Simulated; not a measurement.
Ideal-gas functions of CH2ClFOSi, SMILES `FC1(Cl)O[SiH2]1` at 298.15 K and 1 bar, from a frequency run at PBE0-D4/def2-TZVP.

Molar mass 112.56 g/mol, point group C1 (symmetry number 1), electronic degeneracy 1, moments of inertia 94.568, 202.277, 251.423 u Å². Harmonic wavenumbers (cm⁻¹, unscaled): 184, 336, 368, 435, 492, 618, 633, 652, 765, 937, 953, 1075, 1221, 2269, 2295.

Use S(trans) = R[1.5 ln M + 2.5 ln T − 1.1517]; rotational temperatures θ = 24.2544 K / I; S(rot) = R[ln(√π/σ · √(T³/θAθBθC)) + 1.5]; for each mode x = 1.438777 ν̃/T, S = R[x/(eˣ − 1) − ln(1 − e⁻ˣ)] and H = RT x/(eˣ − 1); 1 cm⁻¹ = 0.0119627 kJ/mol; R = 8.31446 J/(mol·K).

**Question.** By hand: the entropy, in J/(mol·K).

**Answer.** Translation 167.8. Rotation: θ = 0.2565, 0.1199, 0.0965 K, giving 112.5. Vibration, mode by mode: 9.57, 5.15, 4.55, 3.52, 2.84, 1.76, 1.66, 1.54, 0.99, 0.50, 0.47, 0.29, 0.16, 0.00, 0.00, in all 33.0. Electronic 0.0. Sum 313.3 J/(mol·K).

**Question.** By hand: H − E and G − E in kJ/mol, counted from the electronic energy.

**Answer.** Zero-point energy ½ × 13233 × 0.0119627 = 79.2; thermal vibration 6.5; translation, rotation and pV give 4 RT = 9.9. H − E = 95.6 kJ/mol, and G − E = 95.6 − 298.15 × 313.3/1000 = 2.2 kJ/mol.

Vibration gives 11 % of the entropy. The sum counts one conformer and one mirror image; others add a mixing term.

Wall-clock times of runs on this molecule (7 atoms): PBE0-D4/def2-TZVP relaxation, 35 s; PBE0-D4/def2-TZVP vibrational analysis, 1.9 min. They ran on 2 threads of Arm Neoverse V2. The hosts were shared with other jobs. The program was a development build.
